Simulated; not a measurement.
CH$_{7}$ClGeSi (`ClC[SiH2][GeH3]`) at its PBE0-D4/def2-TZVP geometry, where that method's forces vanish. Total charge 0; spin multiplicity 1.

```xyz
11

Cl    1.2131   -0.7401   -2.0705
C    -0.4887   -0.4874   -1.5907
Si   -0.6436   -0.6097    0.2887
Ge    0.8061    0.9565    1.3378
H    -0.7895    0.4941   -1.9585
H    -1.0876   -1.2442   -2.0982
H    -2.0616   -0.3264    0.6515
H    -0.3135   -1.9970    0.7068
H     0.6561    2.3337    0.6681
H     2.2735    0.5180    1.2410
H     0.4356    1.1025    2.8240
```

Problem. What forces (eV/Å) does ωB97M-V/def2-TZVPP give on these atoms? (Estimate.)

Solution. The program gave:
```
Cl1  0.154 -0.018 -0.019
C2  -0.219  0.030  0.004
Si3 -0.065 -0.058  0.082
Ge4  0.017  0.012  0.003
H5   0.013 -0.091  0.036
H6   0.044  0.081  0.047
H7   0.159 -0.030 -0.041
H8  -0.034  0.151 -0.052
H9   0.010 -0.098  0.046
H10 -0.105  0.033  0.006
H11  0.026 -0.012 -0.112
```

Wall times of runs on this molecule (11 atoms): PBE0-D4/def2-TZVPP single point, 4.4 s; wB97M-V/def2-TZVPP single point, 16 s; PBE0-D4/def2-TZVP relaxation, 28 s. They ran on 4 threads of Arm Neoverse V1. The hosts were shared with other jobs. The program was a development build.
